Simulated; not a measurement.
Geometry (Å), basis def2-TZVPD:
```xyz
3

Ge    -0.00118    -0.00066     0.04572
H     -0.00594    -1.32671    -0.75159
H      0.04363     1.34789    -0.71160
```

Output of a run of the program:

```
WARN dft: RAYON_NUM_THREADS=1 ignored (pool sized by the plan → 1); use --threads N
Functional definition: r2SCANh
integrals: 0.01 GiB planned
508 factors; their error is unknown
mean field: 0.25 GiB planned
mean field evaluation 1: about -56547.2523 eV, gradient 1.0e1 eV
mean field evaluation 2: about -56547.4504 eV, gradient 9.3e0 eV
mean field evaluation 4: about -56547.6229 eV, gradient 3.6e-1 eV
mean field evaluation 8: about -56547.7158 eV, gradient 6.3e-2 eV
mean field -56547.71585394 eV, -2078.0902282139 hartree, gradient 4.3e-5 eV, S^2 2.004183; 0 other end points of the search recorded, 0 dependent functions left out
the calculation of the forces begins
reference -56547.71586262 eV, -2078.0902285327 hartree; 18, 16 occupied and 54, 56 virtual orbitals, 508 factors
Total energy: -56547.71586262 eV, -2078.0902285327 hartree
Atom 0 at    -0.001178    -0.000662     0.045725 Å, force     0.005665     0.003183    -0.219893 eV/Å
Atom 1 at    -0.005936    -1.326709    -0.751587 Å, force     0.000511     0.178845     0.112644 eV/Å
Atom 2 at     0.043630     1.347887    -0.711598 Å, force    -0.006176    -0.182027     0.107249 eV/Å
Dipole moment:    -0.000183    -0.000103     0.007097 e Å
```

Problem. Write an input that produces this run.

Solution. Several could match; the one computed here: 
Input:
```yaml
crystal:
  periodic: [false, false, false]
  atoms:
    - {symbol: Ge, position_ang: [-0.00117794, -0.00066181, 0.04572453]}
    - {symbol: H, position_ang: [-0.00593603, -1.32670919, -0.75158690]}
    - {symbol: H, position_ang: [0.04363002, 1.34788725, -0.71159804]}
basis:
  gaussian:
    orbitals: def2-TZVPD
hamiltonian:
  xc: {name: r2SCANh}
magnetization: {spin_polarized: true, initial_magnetization: 2}
output: {forces: true}
```
